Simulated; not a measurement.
Trial structure: Mo3S2, start arrangement: zigzag chain, atoms in the order Mo-Mo-S-S-Mo.

```xyz
5

Mo    -0.5276     0.0000    -4.5905
Mo     0.7915     0.0000    -2.2952
S     -0.5276     0.0000     0.0000
S      0.7915     0.0000     2.2952
Mo    -0.5276     0.0000     4.5905
```
Charge 0, spin multiplicity 1.

The numbers are results of B3LYP (VWN5)-D3(BJ)/def2-TZVP with def2 ECPs, restricted as run, not measurements.

After 41 energy evaluations the energy has fallen by 304.2 kcal/mol and the atoms rearrange to a network that is planar, 6 bonds (1 Mo with 2 neighbours, 1 Mo with 3 neighbours, 1 Mo with 4 neighbours, 1 S with 1 neighbour, 1 S with 2 neighbours). Against the start: No longer counted as bonds: Mo2–S3 (2.65 → 3.47 Å). Newly counted as bonds: Mo1–S3 (4.59 → 2.31 Å), Mo1–Mo5 (9.18 → 2.87 Å), Mo2–Mo5 (7.01 → 2.22 Å), S3–Mo5 (4.59 → 2.34 Å). The end point (Cs): first-order saddle, 67i cm⁻¹. The lowest imaginary mode moves mainly S3, S4, Mo5. The symmetry of the start probably held the run here.
Pushed off the saddle, the structure relaxes by a further 5.02 kcal/mol and now the bonds are those of the previous point: three-dimensional, 6 bonds (1 Mo with 2 neighbours, 1 Mo with 3 neighbours, 1 Mo with 4 neighbours, 1 S with 1 neighbour, 1 S with 2 neighbours) (now against before: Mo–Mo 2.09/2.30/2.66 against 2.15/2.22/2.87 Å; Mo–S 2.15/2.27/2.42 against 2.15/2.31/2.34 Å; sorted bond angles differing by up to 21°; S–Mo–Mo–S torsions 123° against 180°). The end point (C1): minimum.

Final geometry:
Bond lengths (Å): Mo1–Mo2 2.090, Mo1–S3 2.419, Mo1–Mo5 2.660, Mo2–Mo5 2.300, S3–Mo5 2.271, S4–Mo5 2.150; angles (°): Mo2–Mo1–S3 97.6, Mo2–Mo1–Mo5 56.4, S3–Mo1–Mo5 52.9, Mo1–Mo2–Mo5 74.4, Mo1–S3–Mo5 69.0, Mo1–Mo5–Mo2 49.2, Mo1–Mo5–S3 58.1, Mo1–Mo5–S4 146.5, Mo2–Mo5–S3 96.1, Mo2–Mo5–S4 97.9, S3–Mo5–S4 134.0.

Another start of this set ends 9.35 kcal/mol lower at this level (three-dimensional, 8 bonds (1 Mo with 3 neighbours, 2 Mo with 4 neighbours, 1 S with 2 neighbours, 1 S with 3 neighbours); Cs). Spin–orbit coupling is left out, which matters for heavy atoms. The multiplicity was held at 1; other spin states were not compared, and one may lie lower. Bonds are judged by distance (1.2 times the sum of covalent radii, 1.32 for bridging hydrogen, 1.5 where pieces are held stiffly; atoms across a flat four-ring of two O, N, S or halogen bridges, and doubly bridged s-block atoms, are not joined).
